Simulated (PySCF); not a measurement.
# J couplings in Ga(NH2Me)F3

Geometry:
```csv
atom,x (Å),y (Å),z (Å)
Ga1,-0.294,-0.340,-1.507
N2,-0.222,-0.496,0.533
C3,0.470,0.669,1.110
H4,0.255,-1.366,0.777
H5,-1.175,-0.577,0.893
H6,0.504,0.629,2.208
H7,1.491,0.696,0.707
H8,-0.051,1.577,0.779
F9,1.426,-0.421,-1.858
F10,-1.025,1.256,-1.631
F11,-1.279,-1.711,-1.980
```

Method: PBE/pcJ-1 (pcSseg-1 on Ga) (spin–dipole term only in couplings to heteroatoms)//PBE0-D3(BJ)/def2-SVP, PySCF 2.14.0 with density-fitted response routines; isolated molecule, single conformer, non-relativistic. Couplings are averaged over pairs made equivalent by symmetry, fast rotation or ring inversion, so a value needn't be that of the named pair in this geometry, while other rotamers aren't included; one pair stands for each set, and the list holds those of at least 0.8 Hz over up to four bonds.

Isotopes: 13C, 1H, 15N, 19F.

| pair | bonds | J (Hz) |
| --- | --- | --- |
| N2, C3 | 1 | ? |
| N2, H4 | 1 | -66.2 |
| C3, H6 | 1 | 135.1 |
| N2, F9 | 2 | -1.3 |
| C3, H4 | 2 | -1.9 |
| H4, H5 | 2 | -9.5 |
| H6, H7 | 2 | ? |
| F9, F10 | 2 | -132.4 |
| H4, H6 | 3 | ? |

Estimate the withheld couplings, with signs.

Results:


- 1J(N2,C3) = -2.8 Hz (bond length 1.472 Å)
- 2J(H6,H7) = -11.3 Hz (mean over equivalent pairs that range from -13.8 to -9.8 Hz in this conformer)
- 3J(H4,H6) = 7.9 Hz (mean over equivalent pairs that range from 2.8 to 17.3 Hz in this conformer)

Relativistic effects of the heavier atoms present are left out.

Timing: the PBE/pcJ-1 Ga:pcSseg-1 indirect spin-spin coupling run behind this (11 atoms in its input) took 40 s of wall time on one thread of Arm Neoverse V1, with a peak memory of 0.76 GiB. The host was shared with other jobs.
